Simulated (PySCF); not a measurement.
Screening by computed properties: pick the candidate that meets the target.

All species are isolated and taken at one optimised geometry, non-relativistic unless stated. Electronic properties by PySCF.

Dipoles, sizes and rotational constants follow the conformer. The torsions of the flexible species, by atom-mapped SMILES:
- `[CH2:1]=[CH:2][C@@H:3]1[GeH2:4][CH2:5][C@@H:6]1[CH2:7][CH3:8]`: C1–C2–C3–Ge4 -129°, C5–C6–C7–C8 64°
- `[CH2:1]1[CH2:2][CH:3]([GeH:4]2[CH2:5][CH2:6][CH2:7]2)[CH2:8]1`: C2–C3–Ge4–C5 -47°
- `[GeH3:1][C@@H:2]1[CH2:3][C@@H:4]1[CH:5]1[CH2:6][CH2:7][CH2:8]1`: C3–C4–C5–C6 -160°

The conformers of `C=C[C@@H]1CC[CH2][Ge@@H]1[CH3]` aren't listed.

Question: Wanted: static isotropic polarisability below 114 au (B3LYP/def2-SVPD) and lowest singlet excitation below 6.7 eV (TDDFT B3LYP/def2-SVPD), at PBE0-D3(BJ)/def2-SVP geometries. Which candidate meets both?
A. `C=C[C@@H]1[GeH2][CH2][C@@H]1CC`
B. `C=C[C@@H]1CC[CH2][Ge@@H]1[CH3]`
C. `C1C[CH]([GeH]2[CH2]C[CH2]2)C1`
D. `C[NH2]->[Al]([F])([F])[F]`
E. `[GeH3][C@@H]1C[C@@H]1C1CCC1`

Answer: C. Computed values:
```
                       species  static isotropic polarisability  lowest singlet excitation
     C[NH2]->[Al]([F])([F])[F]                          43.1 au                    8.21 eV
 C1C[CH]([GeH]2[CH2]C[CH2]2)C1                         109.6 au                    6.42 eV
   [GeH3][C@@H]1C[C@@H]1C1CCC1                         111.4 au                    6.94 eV
C=C[C@@H]1CC[CH2][Ge@@H]1[CH3]                         116.0 au                    6.02 eV
C=C[C@@H]1[GeH2][CH2][C@@H]1CC                         118.7 au                    5.70 eV
```

Question: Wanted: HOMO–LUMO gap below 7 eV (B3LYP/def2-SVPD) and HOMO energy above -7.3 eV (B3LYP/def2-SVPD), at PBE0-D3(BJ)/def2-SVP geometries. Which candidate meets both?
A. `[GeH3][C@@H]1C[C@@H]1C1CCC1`
B. `C[NH2]->[Al]([F])([F])[F]`
C. `[C@H]1(C=C)[Ge@@H]([CH3])[CH2]CC1`
D. `C1C[CH]([GeH]2[CH2]C[CH2]2)C1`

Answer: C. Computed values:
```
                          species  HOMO–LUMO gap  HOMO energy
[C@H]1(C=C)[Ge@@H]([CH3])[CH2]CC1        6.47 eV     -6.43 eV
    C1C[CH]([GeH]2[CH2]C[CH2]2)C1        7.35 eV     -7.06 eV
      [GeH3][C@@H]1C[C@@H]1C1CCC1        7.72 eV     -7.52 eV
        C[NH2]->[Al]([F])([F])[F]        9.23 eV    -10.12 eV
```

Cost: 5 timed runs behind this (TDDFT B3LYP/def2-SVPD; inputs of 11 to 22 atoms) took 19 s to 17 min of wall time each (median 6.4 min), on one thread of various Arm Neoverse and Intel Xeon processors. The hosts were shared with other jobs.
